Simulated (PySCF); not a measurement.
C3H9BF3N: core ionisation energies

B(NMe3)F3, C₃H₉BF₃N.
Z-matrix (Å and degrees, PBE0-D3(BJ)/def2-SVP geometry), rows numbered from 1:
```
B 
N   1  1.6756
C   2  1.4719  1  108.45
C   2  1.4722  1  108.22  3   119.92
C   2  1.4721  1  108.51  3  -120.14
H   3  1.1010  2  110.37  1   179.91
H   3  1.0962  2  108.68  1    58.96
H   3  1.0964  2  108.70  1   -59.22
H   4  1.0962  2  108.65  1   -59.36
H   4  1.0962  2  108.65  1    58.81
H   4  1.1009  2  110.37  1   179.75
H   5  1.0963  2  108.67  1   -58.90
H   5  1.0961  2  108.69  1    59.29
H   5  1.1008  2  110.37  1  -179.80
F   1  1.3720  2  105.07  3    60.47
F   1  1.3724  2  104.88  3   -59.50
F   1  1.3723  2  104.93  3  -179.45
```

Method: delta-SCF UKS SCAN, pcX-2 on the ionised atom, pcseg-1 elsewhere, spin-free X2C in PySCF. Vertical ΔSCF values, vacuum level as zero.

Question: Give the core binding energies atom by atom.

Answer: 
```
    atom(s)  bonded to  level  binding energy (eV)  count
F15/F16/F17          B   F 1s               691.79      3
         N2  3 C and B   N 1s               407.25      1
   C3/C4/C5  N and 3 H   C 1s               292.37      3
         B1  3 F and N   B 1s               199.04      1
```

Question: Give the binding energy of F 1s of F15/F16/F17 in hartree and in kJ/mol.

Answer: 691.79 eV = 25.4228 Eh = 66748 kJ/mol.

Question: Which effective nuclear charge Zeff reproduces each element's mean 1s value in the hydrogen-like formula E = 13.606 eV × Zeff²?

Answer: B (Z = 5): mean 199.0 eV, Zeff = 3.82, Z − Zeff = 1.18; C (Z = 6): mean 292.4 eV, Zeff = 4.64, Z − Zeff = 1.36; N (Z = 7): mean 407.3 eV, Zeff = 5.47, Z − Zeff = 1.53; F (Z = 9): mean 691.8 eV, Zeff = 7.13, Z − Zeff = 1.87. Means run over the listed sites, weighted by atom count.

The first atom of each set that the bonding makes equivalent was ionised and stands for the set. Geometry: PBE0-D3(BJ)/def2-SVP; no solvent, vibrations or thermal averaging.

The PySCF run behind this (17 atoms in its input) took 53 s on one thread of Arm Neoverse V2, with a peak memory of 0.76 GiB. The host was shared with other jobs.
